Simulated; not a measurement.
Xe+, 53 electrons, occupied as [Kr] 4d9.5 5s2 5p5 4f0.5 (fractional occupations, a model configuration). Calculated with a radial shooting solver on a logarithmic mesh with Libxc functionals: Dirac Kohn-Sham, PBE, spin-unpolarised, spherical densities, point nucleus; open shells fill j = l - 1/2 first.

Unscreened Slater integrals over Kohn-Sham orbitals (eV). Large and small components are both included. Empty in this configuration: 4f7/2.

integral,value
"F0(4f5/2,4f5/2)",2.6530
"F2(4f5/2,4f5/2)",1.3000
"F4(4f5/2,4f5/2)",0.84240
"F0(4f5/2,5p3/2)",3.6632
"F2(4f5/2,5p3/2)",0.63011
"G2(4f5/2,5p3/2)",0.31780
"G4(4f5/2,5p3/2)",0.20859
"F0(4f5/2,5p1/2)",3.6753
"G2(4f5/2,5p1/2)",0.30645
"F0(4f5/2,5s1/2)",3.7136
"G3(4f5/2,5s1/2)",0.21291
"F0(4f5/2,4f7/2)",2.6479
"F2(4f5/2,4f7/2)",1.3009
"F4(4f5/2,4f7/2)",0.84349
"G2(4f5/2,4f7/2)",1.3009
"G4(4f5/2,4f7/2)",0.84348
"G6(4f5/2,4f7/2)",0.61751
"F0(5p3/2,5p3/2)",11.511
"F2(5p3/2,5p3/2)",6.2041
"F0(5p3/2,5p1/2)",11.739
"G2(5p3/2,5p1/2)",6.2970
"F0(5p3/2,5s1/2)",12.448
"G1(5p3/2,5s1/2)",8.1790
"F0(5p3/2,4f7/2)",3.6361
"F2(5p3/2,4f7/2)",0.61602
"G2(5p3/2,4f7/2)",0.30649
"G4(5p3/2,4f7/2)",0.20101
"F0(5p1/2,5p1/2)",11.985
"F0(5p1/2,5s1/2)",12.756
"G1(5p1/2,5s1/2)",8.6369
"F0(5p1/2,4f7/2)",3.6476
"G4(5p1/2,4f7/2)",0.19366
"F0(5s1/2,5s1/2)",13.736
"F0(5s1/2,4f7/2)",3.6837
"G3(5s1/2,4f7/2)",0.20373
"F0(4f7/2,4f7/2)",2.6429
"F2(4f7/2,4f7/2)",1.3019
"F4(4f7/2,4f7/2)",0.84463
"F6(4f7/2,4f7/2)",0.61848

Time and hardware: the calculation behind this needed 0.22 s of wall time on one thread (processor not recorded).
